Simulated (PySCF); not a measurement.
## Po³⁹⁺: ionisation energy

Po³⁹⁺ [Kr] 4d9 [4d3/2^4 4d5/2^5, M_J = 5/2] → Po⁴⁰⁺ [Kr] 4d8 [4d3/2^4 4d5/2^4, M_J = 4], as a difference of total energies. All numbers are calculated (PySCF 2.14, the two-component X2C-1e Hamiltonian, in an even-tempered Gaussian basis (16 s from 4.6 bohr⁻², ratio 2.8; 14 p from 5.9 bohr⁻², ratio 2.8; 9 d from 5.9 bohr⁻², ratio 2.8; 3 f from 27 bohr⁻², ratio 3)). Correlated levels: [Ar] 3d10 frozen; the 90 highest virtual spinors dropped. "Screened" scales the spin-orbit matrix elements by Boettger's factors to mimic the two-electron term; Breit and QED terms are absent.

| method | ionisation energy (eV) |
| --- | --- |
| GHF (spin-free) | 1935.2 |
| GMP2 (spin-free) | 1935.7 |
| GHF (screened spin-orbit) | 1922.0 |
| GMP2 (screened spin-orbit) | 1922.4 |

Breit and QED terms and the two-electron picture change are absent.

The spin-free rows relax to the high-spin LS determinant and lack the spin-orbit shift.

The labels give the starting determinants; with spin-orbit coupling the two ends relaxed to ⟨J²⟩ = 8.75, ⟨L²⟩ = 6.15, ⟨S²⟩ = 0.90 and ⟨J²⟩ = 20.00, ⟨L²⟩ = 13.24, ⟨S²⟩ = 1.88.

For comparison: 1923 ± 4 eV (theoretical estimate listed by NIST; NIST Atomic Spectra Database, ionization energies).
